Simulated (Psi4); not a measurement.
diethyl ether (C₄H₁₀O), singlet, at a GFN2-xTB geometry. Base run: CCSD(T)/STO-3G run with Psi4.

Input for Psi4:
```
memory 2 GB

molecule {
0 1
  C     2.31099308    0.42947687   -0.10128155
  C     0.80676931    0.65277486   -0.11329295
  O     0.18012005   -0.51769505    0.36600134
  C    -1.20070496   -0.39678232    0.60942448
  C    -2.05442706   -0.30045813   -0.65468708
  H     2.64565363    0.21459523    0.90971363
  H     2.56088994   -0.41747000   -0.73389738
  H     2.82210012    1.31514652   -0.46862766
  H     0.54182713    1.50676941    0.53119730
  H     0.47267038    0.88141791   -1.13611301
  H    -1.39403805    0.47580067    1.25400926
  H    -1.46353949   -1.30328974    1.16144758
  H    -3.10574212   -0.36144243   -0.38710070
  H    -1.81234563   -1.12013823   -1.32655824
  H    -1.88421869    0.64010331   -1.17305903
}

set basis sto-3g

energy('ccsd(t)')
print_variables()
```

The base run was repeated with changes; each row names its change, and settings that it needs were set with it.

| change | ΔE vs base (kcal/mol) | MP2 correlation (Eh) | basis functions | outcome |
|---|---|---|---|---|
| base | 0.000 | -0.24180 | 35 | converged |
| method = dlpno-mp2 | 50.56 | -0.24169 | 35 | converged |
| puream = on | 0.000 | -0.24180 | 35 | converged |
| method = cisd | - | - | 35 | stopped with an error |
| method = cepa(1) | - | - | 35 | stopped with an error |
| puream = off | 0.000 | -0.24180 | 35 | converged |
| method = mp3 | 16.35 | -0.24174 | 35 | converged |
| method = fno-ccsd(t) | - | - | 35 | stopped with an error |
| method = mp2 | 50.53 | -0.24174 | 35 | converged |
| method = mp2.5 | 33.44 | -0.24174 | 35 | converged |

- method = cisd: ended with `Fatal Error: ndocc must be less than nvirt`
- method = cepa(1): ended with `Fatal Error: ndocc must be less than nvirt`
- method = fno-ccsd(t): ended with `Fatal Error: ndocc must be less than nvirt`
